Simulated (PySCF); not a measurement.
Input for PySCF:
```python
from pyscf import gto, scf, mp

mol = gto.M(
    atom='''
C     1.21930413   -0.01255927   -0.15192021
C    -0.05035630    0.42088717    0.13622292
H     1.39641854   -1.02027681   -0.48494024
H     2.07179450    0.63423331   -0.05547914
H    -0.17289208    1.44506354    0.46770440
C    -1.17491144   -0.35848292    0.03182994
H    -2.15056839    0.02417330    0.26857681
H    -1.10897088   -1.38226320   -0.29265777
''',
    basis='cc-pvdz',
    spin=1,
    verbose=4,
)

mf = scf.UHF(mol)
mf.kernel()

pt = mp.MP2(mf)
pt.kernel()
print('E(MP2) = %.10f' % pt.e_tot)
```

Question: What is the computed SCF-reference HOMO energy (PySCF with MP2/cc-pVDZ)?

Answer: -9.04 eV

Question: Estimate the MP2 correlation energy that MP2/cc-pVDZ returns for this input.

Answer: -0.3769 Eh

Question: Estimate the number of basis functions that MP2/cc-pVDZ returns for this input.

Answer: 67

These values belong to the state on which the SCF converged, which isn't shown to be the lowest.
